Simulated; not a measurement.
All-electron atom: Ra3+ in [Hg] 6p5 (the NIST ground configuration). Calculated with a radial shooting solver on a logarithmic mesh with Libxc functionals: non-relativistic Kohn-Sham, LB94 model potential, spin-unpolarised, spherical densities, point nucleus; relativity is left out, which matters for an element this heavy.

Normalised radial functions P(r) = r R(r), r in bohr:

r              5p
0.001383   0.0030
0.001859   0.0053
0.0025     0.0093
0.003361   0.0161
0.004519   0.0277
0.006075   0.0467
0.008168   0.0768
0.01098    0.1220
0.01488    0.1866
0.02001    0.2634
0.0269     0.3356
0.03617    0.3632
0.04863    0.2862
0.06538    0.0587
0.0879    -0.2740
0.1182    -0.5049
0.1589    -0.3496
0.2136     0.2240
0.2872     0.7175
0.3862     0.4820
0.5192    -0.4411
0.698     -1.2050
0.9385    -1.1883
1.262     -0.6569
1.696     -0.2072
2.281     -0.0352
3.066     -0.0028
4.123     -0.0001
5.543     0.0000

5p: eigenvalue -182.57 eV, 3 radial nodes at r = 0.0691, 0.193, 0.457 bohr, <r> = 0.861 bohr, 90 % of the charge inside 1.23 bohr.

Timing: the calculation behind this took 5.8 s on one thread (processor not recorded).
